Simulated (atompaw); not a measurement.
# sulfur (S): PAW (atompaw) pseudisation with LDA (PW92), scalar-relativistic reference atom.

```
Element                 : sulfur
Generator               : atompaw 4.2.0.5
Type                    : PAW
Functional              : LDA (PW92)
Relativity              : scalar-relativistic
Frozen core             : [He]
Valence charge          : 14
Reference configuration : 2s2 2p6 3s2 3p4
Partial waves           : 2s (bound): rc 0.65 bohr; 3s (bound): rc 0.90 bohr; 2p (bound): rc 0.70 bohr; 3p (bound): rc 0.75 bohr
Local potential         : bessel scheme, radius 0.75 bohr
Core correction         : smooth core density matched at 0.80 bohr
Augmentation charge     : besselshape compensation charge, radius 0.65 bohr; PAW radius 0.90 bohr; waves and projectors: custom rrkj gramschmidtortho
```

All-electron outer shells of the reference configuration (LDA (PW92), scalar-relativistic, ld1.x):

```
shell  level (eV)  outermost node (bohr)  outermost maximum (bohr)
   1s    -2397.19                      –                      0.06
   2s     -210.79                   0.13                      0.39
   2p     -156.51                      –                      0.33
   3s      -17.28                   0.60                      1.40
   3p       -7.11                   0.58                      1.59
```

Problem. Does the generator finish with these settings?

Solution. Yes, a potential is produced.

Problem. Estimate the cutoffs (Ry, on a coarse ladder) from which the occupation-weighted sum of valence levels, in a spherical-Bessel basis at the reference potential, stays within 10 and 1 mRy of its value at 400 Ry.

Solution. 260 Ry and over 300 Ry.

Problem. What does a ghost test show?

Solution. No extra level below or beside the all-electron valence levels (s, p, d, f tested).

Problem. Is the overlap operator S = 1 + Σ q|β⟩⟨β| positive definite (Bessel basis up to 400 Ry)?

Solution. Yes: its lowest eigenvalue is 0.10 (s channel).

Time and hardware: the atompaw run behind this took 1.3 s on one thread (processor not recorded).
